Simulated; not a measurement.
Am68+, configuration [Ar] 3d9. Calculated with a radial shooting solver on a logarithmic mesh with Libxc functionals: scalar-relativistic Kohn-Sham, exchange-only LDA, spin-polarised, spherical densities, point nucleus; open shells are filled with parallel spins first (spin-orbit coupling, left out, can overturn this in heavy ions).

Normalised radial functions P(r) = r R(r), r in bohr:

```
   r/bohr * 2p down, o 3s down, + 3p down (the largest magnitude, 4.28, reaches the edge; | marks zero, & curves that meet)
 0.001731                             +*   o
 0.001921                             +*    o
 0.002148                             |&    o
 0.002384                             |&    o
 0.002666                             |&     o
 0.002958                             |+*    o
 0.003309                             |+*    o
 0.003672                             |+*    o
 0.004074                             |+ *   o
 0.004557                             | +*   o
 0.005056                             | + *  o
 0.005656                             | + *  o
 0.006275                             |  + * o
 0.007019                             |  +  *o
 0.007788                             |   + o*
 0.008711                             |   + o *
 0.009666                             |    &   *
  0.01073                             |   o+    *
    0.012                             |  o  +    *
  0.01331                             |o     +     *
  0.01489                             o       +      *
  0.01652                           o |       +       *
  0.01848                         o   |        +        *
   0.0205                        o    |         +         *
  0.02293                      o      |          +          *
  0.02545                    o        |          +           *
  0.02824                   o         |          +             *
  0.03158                  o          |          +              *
  0.03505                  o          |          +               *
   0.0392                  o          |         +                *
  0.04349                   o         |       +                  *
  0.04865                     o       |     +                   *
  0.05398                       o     |   +                    *
  0.06038                           o |+                     *
    0.067                          +  |o                  *
  0.07434                       +     |    o            *
  0.08315                   +         |         o    *
  0.09226                +            |           * o
   0.1032             +               |        *       o
   0.1145           +                 |     *            o
   0.1281          +                  |   *              o
   0.1421           +                 |  *               o
    0.159            +                | *              o
   0.1764              +              |*             o
   0.1957                 +           |*          o
   0.2189                    +        *        o
   0.2429                      +      *     o
   0.2717                        +    *   o
   0.3015                          +  * o
   0.3372                           + *o
   0.3741                            +*o
   0.4185                             &
   0.4643                             &
```

2p down: eigenvalue -24080 eV, 0 radial nodes, <r> = 0.0511 bohr, 90 % of the charge inside 0.0836 bohr. 3s down: eigenvalue -10335.9 eV, 2 radial nodes at r = 0.0148, 0.0645 bohr, <r> = 0.138 bohr, 90 % of the charge inside 0.202 bohr. 3p down: eigenvalue -9143.2 eV, 1 radial node at r = 0.0616 bohr, <r> = 0.141 bohr, 90 % of the charge inside 0.211 bohr.

The run behind this took 0.15 s on one thread (processor not recorded).
